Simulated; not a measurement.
Reactions of C2H6IIn, SMILES `[CH3][In]([CH3])[I]`.

Computed with an electronic-structure code on PBE0-D4/def2-TZVP structures; ΔE is electronic, products minus reactants. CCSD(T)/CBS adds triple-zeta CCSD(T) − MP2 to the extrapolated MP2 energy (def2 sets, frozen cores). This one scheme is used for every species, atoms too. For atomizations the MP2-based limit and the directly extrapolated one differ by several kJ/mol either way, and by 10 to 25 for some Ge, Se and Sn compounds, so smaller differences from it don't rank the levels. DFT in def2-TZVPP. Open shells (•) are unrestricted, without spin–orbit coupling. Spin–orbit coupling would lower the free atoms: a little for C; strongly for I, In. def2 core potentials past Kr. Bonds to I, In are less sure, by a few kJ/mol each and by 10 to 20 or more in all where they break to atoms, as the def2 sets lack core-valence functions. Each species was taken in one conformer, which may not be the lowest.

| reaction | PBE0-D4 (eV) | revPBE-D4 (eV) | B2PLYP (eV) | CCSD(T)/CBS(def2) (eV) |
| --- | --- | --- | --- | --- |
| `[CH3][In]([CH3])[I]` + NH₃ → `[CH3][In]([CH3])[NH2]` + HI | 1.64 | 1.53 | 1.57 | 1.59 |
| `[CH3][In]([CH3])[I]` + `CC(C)C` → `[CH3][In]([CH3])[C](C)(C)C` + HI | 2.28 | 2.11 | 2.32 | 2.20 |
| `[CH3][In]([CH3])[I]` + H₂O → `[CH3][In]([CH3])[OH]` + HI | 1.37 | 1.21 | 1.25 | 1.33 |
| `[CH3][In]([CH3])[I]` + CH₄ → `[CH3][In]([CH3])[CH3]` + HI | 2.11 | 2.01 | 2.10 | 2.11 |
| `[CH3][In]([CH3])[I]` + H₂ → `[CH3][InH][CH3]` + HI | 1.60 | 1.57 | 1.59 | 1.69 |
| `[CH3][In]([CH3])[I]` + HCl → `[CH3][In]([Cl])[I]` + CH₄ | -1.49 | -1.46 | -1.52 | -1.47 |
| `[CH3][In]([CH3])[I]` + H–F → `[CH3][In]([CH3])[F]` + HI | 0.88 | 0.73 | 0.76 | 0.89 |
| `[CH3][In]([CH3])[I]` → 2 C• + 6 H• + I• + In• | 33.99 | 33.42 | 33.48 | 34.17 |
| `[CH3][In]([CH3])[I]` + H–F → `[CH3][In]([F])[I]` + CH₄ | -0.87 | -0.95 | -0.99 | -0.86 |

Largest T1 diagnostic: 0.015, for In•.

Wall times of runs on species here (2 to 22 atoms): revPBE-D4/def2-TZVPP single point (17 runs), 0.1 to 3.9 s each on 2 to 4 threads, plus one NVIDIA H100 GPU for one of the runs; PBE0-D4/def2-TZVP vibrational analysis (16 runs), 0.15 s to 6 min each on 2 to 4 threads. They ran on various AMD EPYC, Arm Neoverse and Intel Xeon processors (where recorded). Some hosts and some GPUs were shared, and the program was a development build.
